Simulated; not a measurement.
All-electron atom: Ra32+ in [Kr] 4d10 4f10. All-electron calculation, non-relativistic Kohn-Sham, LDA (Slater exchange, Perdew-Wang correlation), spin-unpolarised, spherical densities, point nucleus; relativity is left out, which matters for an element this heavy. Program: a radial shooting solver on a logarithmic mesh with Libxc functionals.

Normalised radial functions P(r) = r R(r), r in bohr:

r	4p
0.001329	0.0061
0.001921	0.0124
0.002753	0.0245
0.003977	0.0484
0.005701	0.0920
0.008237	0.1712
0.01181	0.2987
0.01706	0.4870
0.02445	0.6957
0.03533	0.8101
0.05063	0.6018
0.07316	-0.1075
0.1057	-0.9813
0.1515	-0.9984
0.2189	0.4026
0.3138	1.8060
0.4533	1.5981
0.6498	0.5672
0.9388	0.0658

4p: eigenvalue -1762.9 eV, 2 radial nodes at r = 0.0700, 0.201 bohr, <r> = 0.375 bohr, 90 % of the charge inside 0.538 bohr.

The calculation behind this took 0.08 s of wall time on one thread (processor not recorded).
